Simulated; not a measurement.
GaH2(NMe2) (C2H8GaN). The state is a singlet with charge 0. Geometry r2SCAN-D4/def2-SVP.

```tsv
atom	x (Å)	y (Å)	z (Å)
Ga1	-0.291	1.538	1.081
H2	0.972	2.392	1.392
H3	-1.762	1.771	1.535
N4	-0.012	0.063	0.044
C5	-1.064	-0.848	-0.350
C6	1.285	-0.319	-0.470
H7	-1.162	-0.908	-1.454
H8	-2.034	-0.525	0.057
H9	-0.870	-1.879	0.011
H10	2.059	0.396	-0.151
H11	1.586	-1.326	-0.115
H12	1.292	-0.355	-1.579
```

The 6-31G sets use Cartesian d functions.

Q: Estimate the orbital energies around the gap (eV) with HF/6-31G, revPBE-D4/def2-TZVP, PBE0-D4/def2-SVP, PBE0-D4/def2-TZVP, CAM-B3LYP-D4/def2-TZVP.

A: 
```json
{"orbital": "HOMO−13", "HF/6-31G": "-31.74", "revPBE-D4/def2-TZVP": "-19.28", "PBE0-D4/def2-SVP": "-22.85", "PBE0-D4/def2-TZVP": "-22.76", "CAM-B3LYP-D4/def2-TZVP": "-24.29"}
{"orbital": "HOMO−12", "HF/6-31G": "-31.65", "revPBE-D4/def2-TZVP": "-19.24", "PBE0-D4/def2-SVP": "-22.79", "PBE0-D4/def2-TZVP": "-22.69", "CAM-B3LYP-D4/def2-TZVP": "-24.21"}
{"orbital": "HOMO−11", "HF/6-31G": "-31.17", "revPBE-D4/def2-TZVP": "-19.24", "PBE0-D4/def2-SVP": "-22.72", "PBE0-D4/def2-TZVP": "-22.64", "CAM-B3LYP-D4/def2-TZVP": "-24.17"}
{"orbital": "HOMO−10", "HF/6-31G": "-25.73", "revPBE-D4/def2-TZVP": "-17.33", "PBE0-D4/def2-SVP": "-19.47", "PBE0-D4/def2-TZVP": "-19.65", "CAM-B3LYP-D4/def2-TZVP": "-21.24"}
{"orbital": "HOMO−9", "HF/6-31G": "-22.47", "revPBE-D4/def2-TZVP": "-14.85", "PBE0-D4/def2-SVP": "-16.80", "PBE0-D4/def2-TZVP": "-16.98", "CAM-B3LYP-D4/def2-TZVP": "-18.57"}
{"orbital": "HOMO−8", "HF/6-31G": "-17.65", "revPBE-D4/def2-TZVP": "-11.91", "PBE0-D4/def2-SVP": "-13.62", "PBE0-D4/def2-TZVP": "-13.63", "CAM-B3LYP-D4/def2-TZVP": "-15.22"}
{"orbital": "HOMO−7", "HF/6-31G": "-16.53", "revPBE-D4/def2-TZVP": "-10.88", "PBE0-D4/def2-SVP": "-12.47", "PBE0-D4/def2-TZVP": "-12.50", "CAM-B3LYP-D4/def2-TZVP": "-14.06"}
{"orbital": "HOMO−6", "HF/6-31G": "-16.12", "revPBE-D4/def2-TZVP": "-10.83", "PBE0-D4/def2-SVP": "-12.47", "PBE0-D4/def2-TZVP": "-12.45", "CAM-B3LYP-D4/def2-TZVP": "-13.90"}
{"orbital": "HOMO−5", "HF/6-31G": "-14.84", "revPBE-D4/def2-TZVP": "-9.79", "PBE0-D4/def2-SVP": "-11.26", "PBE0-D4/def2-TZVP": "-11.31", "CAM-B3LYP-D4/def2-TZVP": "-12.88"}
{"orbital": "HOMO−4", "HF/6-31G": "-14.35", "revPBE-D4/def2-TZVP": "-9.27", "PBE0-D4/def2-SVP": "-10.74", "PBE0-D4/def2-TZVP": "-10.76", "CAM-B3LYP-D4/def2-TZVP": "-12.25"}
{"orbital": "HOMO−3", "HF/6-31G": "-13.68", "revPBE-D4/def2-TZVP": "-8.83", "PBE0-D4/def2-SVP": "-10.28", "PBE0-D4/def2-TZVP": "-10.28", "CAM-B3LYP-D4/def2-TZVP": "-11.74"}
{"orbital": "HOMO−2", "HF/6-31G": "-12.02", "revPBE-D4/def2-TZVP": "-7.54", "PBE0-D4/def2-SVP": "-8.90", "PBE0-D4/def2-TZVP": "-8.91", "CAM-B3LYP-D4/def2-TZVP": "-10.30"}
{"orbital": "HOMO−1", "HF/6-31G": "-11.62", "revPBE-D4/def2-TZVP": "-7.17", "PBE0-D4/def2-SVP": "-8.44", "PBE0-D4/def2-TZVP": "-8.49", "CAM-B3LYP-D4/def2-TZVP": "-9.91"}
{"orbital": "HOMO", "HF/6-31G": "-9.11", "revPBE-D4/def2-TZVP": "-5.12", "PBE0-D4/def2-SVP": "-6.28", "PBE0-D4/def2-TZVP": "-6.33", "CAM-B3LYP-D4/def2-TZVP": "-7.68"}
{"orbital": "LUMO", "HF/6-31G": "1.67", "revPBE-D4/def2-TZVP": "-1.48", "PBE0-D4/def2-SVP": "-0.74", "PBE0-D4/def2-TZVP": "-0.83", "CAM-B3LYP-D4/def2-TZVP": "0.04"}
{"orbital": "LUMO+1", "HF/6-31G": "3.62", "revPBE-D4/def2-TZVP": "0.36", "PBE0-D4/def2-SVP": "1.40", "PBE0-D4/def2-TZVP": "1.04", "CAM-B3LYP-D4/def2-TZVP": "1.84"}
{"orbital": "LUMO+2", "HF/6-31G": "4.14", "revPBE-D4/def2-TZVP": "0.48", "PBE0-D4/def2-SVP": "1.69", "PBE0-D4/def2-TZVP": "1.31", "CAM-B3LYP-D4/def2-TZVP": "2.25"}
{"orbital": "LUMO+3", "HF/6-31G": "4.70", "revPBE-D4/def2-TZVP": "1.21", "PBE0-D4/def2-SVP": "2.31", "PBE0-D4/def2-TZVP": "1.93", "CAM-B3LYP-D4/def2-TZVP": "2.75"}
{"orbital": "LUMO+4", "HF/6-31G": "6.01", "revPBE-D4/def2-TZVP": "1.52", "PBE0-D4/def2-SVP": "2.89", "PBE0-D4/def2-TZVP": "2.28", "CAM-B3LYP-D4/def2-TZVP": "3.07"}
{"orbital": "LUMO+5", "HF/6-31G": "7.56", "revPBE-D4/def2-TZVP": "2.27", "PBE0-D4/def2-SVP": "3.65", "PBE0-D4/def2-TZVP": "3.14", "CAM-B3LYP-D4/def2-TZVP": "4.03"}
```

Cost: 5 timed runs behind this (inputs of 12 atoms) took 0.35 to 2.3 s of wall time each (median 1.4 s), on 4 threads of Arm Neoverse V2. Of these: PBE0-D4/def2-SVP single point, 1.1 s; revPBE-D4/def2-TZVP single point, 1.4 s; PBE0-D4/def2-TZVP single point, 1.9 s; CAM-B3LYP-D4/def2-TZVP single point, 2.3 s. Launch command: `dft run in.yaml --threads 4 --pin off --events-out ev --progress --plain --max-ram 3916MiB`. This isn't a like-for-like benchmark. The hosts were shared, so the times are rough. The program was a development build.
